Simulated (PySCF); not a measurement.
The aim was a calculation of C$_{2}$H$_{9}$FN$_{2}$OSi (SMILES CN(C)[Si](N)(O)F), singlet, geometry from GFN2-xTB with CASSCF(10,9)/STO-3G run with PySCF.

Here is a job for PySCF.
```python
from pyscf import gto, scf, mcscf
import numpy

mol = gto.M(
    atom='''
C     0.568191   -0.587902    2.071792
N    -0.332408   -0.418858    0.956747
C    -1.706990   -0.272885    1.380877
Si    0.199519    0.163702   -0.563784
N     1.654720   -0.523858   -1.163002
O     0.293643    1.782934   -0.606779
F    -0.935916   -0.294791   -1.617484
H     0.573831    0.291943    2.726416
H     1.578979   -0.754569    1.708578
H     0.259926   -1.453784    2.665059
H    -1.849335    0.629243    1.986851
H    -1.997311   -1.141327    1.978584
H    -2.350956   -0.214304    0.508840
H     1.679640   -1.517070   -1.318339
H     2.531146   -0.208785   -0.785180
H     0.431538    2.230197   -1.438485
''',
    basis='sto-3g',
    charge=0,
    spin=0,
    verbose=4,
)

mf = scf.RHF(mol)
mf.kernel()
mc = mcscf.CASSCF(mf, 9, 10)
mc.fix_spin_(ss=0.0)
mc.max_cycle_macro = 1
mc.kernel()
occ = numpy.linalg.eigvalsh(mc.fcisolver.make_rdm1(mc.ci, mc.ncas, mc.nelecas))[::-1]
ss = mc.fcisolver.spin_square(mc.ci, mc.ncas, mc.nelecas)[0]
print('natural occupations', occ.round(4), ' <S^2>', round(ss, 4))
```

What the program printed (banner, timings and long lists left out):

```
CAS (5e+5e, 9o), ncore = 28, nvir = 11
max_cycle_macro = 1
max_cycle_micro = 4
conv_tol = 1e-07
conv_tol_grad = None
orbital rotation max_stepsize = 0.02
orbital rotation threshold for CI restart = 0.01
augmented hessian ah_max_cycle = 30
augmented hessian ah_conv_tol = 1e-12
augmented hessian ah_linear dependence = 1e-14
augmented hessian ah_level shift = 1e-08
augmented hessian ah_start_tol = 2.5
augmented hessian ah_start_cycle = 3
augmented hessian ah_grad_trust_region = 3
kf_trust_region = 3
kf_interval = 4
ci_response_space = 4
ci_grad_trust_region = 3
with_dep4 0
natorb = False
canonicalization = True
sorting_mo_energy = False
ao2mo_level = 2
internal_rotation = False
******** <class 'pyscf.fci.addons.SpinPenaltyFCISolver'> ********
max. cycles = 50
conv_tol = 1e-08
davidson only = True
linear dependence = 1e-12
level shift = 0.001
max iter space = 12
nroots = 1
pspace_size = 400
spin = None
CASCI E = -645.110788344313  S^2 = 0.0000000
Set conv_tol_grad to 0.000316228
macro iter   1 ( 21 JK    4 micro), CASSCF E = -645.122265794784  dE = -1.14774505e-02  S^2 = 0.0000000
               |grad[o]|=0.0203  |grad[c]|=0.0994  |ddm|=0.0564  |maxRot[o]|= 0.19
1-step CASSCF not converged,   1 macro ( 21 JK   4 micro) steps
CASSCF canonicalization
Density matrix diagonal elements [1.99492015 1.99079985 1.99172892 1.99400352 1.99319253 0.01256515
 0.00839948 0.00592191 0.0084685 ]
CASSCF energy = -645.122265794784
CASCI E = -645.122265794784  E(CI) = -18.0515112059794  S^2 = 0.0000000
natural occupations [1.9978 1.9967 1.994  1.9891 1.9878 0.0149 0.0091 0.0074 0.0033]  <S^2> 0.0
```

Question: Why isn't this the intended calculation, and what should change?

Answer: max_cycle_macro is too small. The run doesn't converge: `1-step CASSCF not converged,   1 macro ( 21 JK   4 micro) steps`. Mend: leave the default.
```diff
 mc.fix_spin_(ss=0.0)
-mc.max_cycle_macro = 1
 mc.kernel()
```
The mended run converges to -645.16783 Eh.
